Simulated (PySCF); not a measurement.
A species of formula C3H7FO3Si2 has this rotational fingerprint, computed with PBE0/pcSseg-1 in PySCF (dipole) on a GFN2-xTB geometry, gas phase:

```
Rotational constants : A = 2754, B = 788.0, C = 664.8 MHz
Dipole components    : |μa| = 2.26 D, |μb| = 2.67 D, |μc| = 1.06 D
Inertial defect      : -64.70 u·Å²
κ                    : -0.88
```

Question: Which structure is it? (One computed conformer of each.)
A. `[O:1]=[CH:2][O:3][C@@H:4]1[CH2:5][Si@@H:6]([F:7])[O:8][SiH2:9]1` with O1–C2–O3–C4 -2°, C2–O3–C4–C5 143°, O3–C4–C5–Si6 -160°, C4–C5–Si6–F7 -92°, C5–Si6–O8–Si9 1°, Si6–O8–Si9–C4 -18°
B. `[O:1]=[C:2]([OH:3])[C@@H:4]1[SiH2:5][O:6][SiH2:7][C@@H:8]1[F:9]` with O1–C2–O3–H 2°, O1–C2–C4–Si5 75°, C2–C4–Si5–O6 -82°, C4–Si5–O6–Si7 -9°, Si5–O6–Si7–C8 -11°, O6–Si7–C8–F9 157°
C. `[CH3:1][O:2][C@:3]1([F:4])[SiH2:5][O:6][C:7](=[O:8])[SiH2:9]1` with C1–O2–C3–F4 63°, O2–C3–Si5–O6 -131°, C3–Si5–O6–C7 5°, Si5–O6–C7–O8 -179°, O6–C7–Si9–C3 -6°
D. `[O:1]=[C:2]([OH:3])[C@@H:4]1[CH2:5][Si@H:6]([F:7])[O:8][SiH2:9]1` with O1–C2–O3–H 1°, O1–C2–C4–C5 -152°, C2–C4–C5–Si6 -150°, C4–C5–Si6–F7 133°, C5–Si6–O8–Si9 -4°, Si6–O8–Si9–C4 -11°
E. `[O:1]=[C:2]([OH:3])[C@:4]1([F:5])[CH2:6][SiH2:7][O:8][SiH2:9]1` with O1–C2–O3–H -2°, O1–C2–C4–F5 159°, C2–C4–C6–Si7 -78°, C4–C6–Si7–O8 -29°, C6–Si7–O8–Si9 10°, Si7–O8–Si9–C4 8°
F. `[O:1]=[C:2]([OH:3])[C@@H:4]1[SiH2:5][O:6][SiH2:7][C@H:8]1[F:9]` with O1–C2–O3–H 0°, O1–C2–C4–Si5 87°, C2–C4–Si5–O6 -82°, C4–Si5–O6–Si7 -15°, Si5–O6–Si7–C8 -4°, O6–Si7–C8–F9 -89°

Answer: A. It is O=CO[C@@H]1C[Si@@H](F)O[SiH2]1, an asymmetric top, point group C1. The candidates at the same level (rigid rotor, commonest isotopes):

| SMILES | A (MHz) | B (MHz) | C (MHz) | μa (D) | μb (D) | μc (D) | Δ (u·Å²) | point group | rotor |
| --- | --- | --- | --- | --- | --- | --- | --- | --- | --- |
| O=CO[C@@H]1C[Si@@H](F)O[SiH2]1 | 2754 | 788.0 | 664.8 | 2.26 | 2.67 | 1.06 | -64.70 | C1 | asymmetric top |
| O=C(O)[C@@H]1[SiH2]O[SiH2][C@H]1F | 1632 | 1024 | 978.3 | 1.99 | 0.02 | 0.50 | -286.56 | C1 | asymmetric top |
| O=C(O)[C@]1(F)C[SiH2]O[SiH2]1 | 1760 | 1053 | 952.1 | 0.44 | 0.16 | 0.08 | -236.31 | C1 | asymmetric top |
| CO[C@]1(F)[SiH2]OC(=O)[SiH2]1 | 2066 | 890.5 | 739.3 | 4.04 | 0.49 | 0.88 | -128.53 | C1 | asymmetric top |
| O=C(O)[C@@H]1[SiH2]O[SiH2][C@@H]1F | 1507 | 1231 | 917.6 | 0.89 | 1.61 | 1.35 | -195.34 | C1 | asymmetric top |
| O=C(O)[C@@H]1C[Si@H](F)O[SiH2]1 | 2271 | 761.5 | 654.5 | 0.40 | 0.89 | 0.57 | -114.04 | C1 | asymmetric top |

`O=C(O)[C@]1(F)C[SiH2]O[SiH2]1` has C 43 % too high; `O=C(O)[C@@H]1C[Si@H](F)O[SiH2]1` has A 18 % too low; `CO[C@]1(F)[SiH2]OC(=O)[SiH2]1` has A 25 % too low; `O=C(O)[C@@H]1[SiH2]O[SiH2][C@@H]1F` has B 56 % too high; `O=C(O)[C@@H]1[SiH2]O[SiH2][C@H]1F` has C 47 % too high. No structure here is proved a minimum.

Time and hardware: 6 timed runs behind this (PBE0/pcSseg-1 NMR shielding; inputs of 16 atoms) took 39 to 52 s of wall time each (median 46 s), on one thread of Arm Neoverse V1. The hosts were shared, so the times are rough.
